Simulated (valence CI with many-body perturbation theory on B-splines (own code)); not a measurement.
Cn L in three bases

Calculated by relativistic CI+MBPT: three valence electrons over a frozen Dirac-Fock core [Kr] 4d10 4f14, radial functions for each j: 9 s, 9 p, 8 d, 6 f, 3 g, 1 h, with the one-electron correlation potential Σ1, the two-electron term Σ2, the three-electron term Σ3, Breit, model QED; selected CI, second order for the rest, scaled by the run's own slope (own B-spline code, finite nucleus).

The last digits are not significant, and no measured levels were compared; by estimate large intervals hold to a few tenths of a per cent, small ones and those within an open d or f shell to about a per cent. The list stops below the first excitations out of the core. The start configuration was taken from a lighter ion of the sequence.

The reference run has the lowest level (5s^2 5p1/2) J=1/2 and an ionisation energy of 2356.52 eV. Its largest variational space holds 4163 state functions.

Levels are named by their leading jj configuration (3d3/2^4 stands for four electrons in 3d with j = 3/2), which in mixed levels can hold well under half, so a name can repeat and another be missing.

Changed runs:
A. basis 6 s, 6 p, 5 d, 3 f, 1 g
B. basis 5 s, 5 p, 4 d, 2 f

Excitation energies of the reference run in cm⁻¹, and shifts in cm⁻¹:

```csv
Level,Reference,A,B
(5s 5p1/2^2) J=1/2,912689,+18,+73
(5s^2 5p3/2) J=3/2,2215790,-113,-210
(5s 5p1/2 5p3/2) J=3/2,3027150,-286,-656
(5s 5p1/2 5p3/2) J=5/2,3090550,-140,-224
Ionisation energy (eV),2356.52,-0.047,-0.10
```

Run times: 3 timed runs behind this needed 56 to 77 s of wall time each, on one thread of Arm Neoverse V2. The hosts were shared with other jobs, which can slow a run.
